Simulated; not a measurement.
Os2+, configuration [Xe] 4f14 5d6. All-electron calculation, Dirac Kohn-Sham, LDA (Slater exchange, Perdew-Wang correlation), spin-unpolarised, spherical densities, finite nucleus; open shells are shared between the two j in proportion to 2j + 1; Fermi nuclear charge, rms radius 5.4126 fm. Program: a radial shooting solver on a logarithmic mesh with Libxc functionals.

Normalised radial functions P(r) = r R(r) (large component), r in bohr:

```
   r/bohr * 5d5/2 (the largest magnitude, 0.829, reaches the edge; | marks zero)
0.0007657                             *
 0.001021                             *
 0.001362                             *
 0.001817                             *
 0.002423                             *
 0.003232                             *
  0.00431                             *
 0.005749                             *
 0.007729                             *
  0.01031                             *
  0.01375                             *
  0.01834                             *
  0.02446                             |*
  0.03262                             | *
  0.04351                             |  *
  0.05803                             |    *
   0.0774                             |      *
   0.1032                             |       *
   0.1377                             |      *
   0.1837                             |  *
   0.2449                        *    |
   0.3267                  *          |
   0.4357                  *          |
   0.5812                           * |
   0.7814                             |           *
    1.042                             |                      *
     1.39                             |                          *
    1.854                             |                      *
    2.473                             |               *
    3.298                             |       *
    4.399                             |  *
    5.867                             |*
```

5d5/2: eigenvalue -22.766 eV, 2 radial nodes at r = 0.206, 0.608 bohr, <r> = 1.72 bohr, 90 % of the charge inside 2.66 bohr.

Run time: the run behind this needed 0.18 s on one thread (processor not recorded).
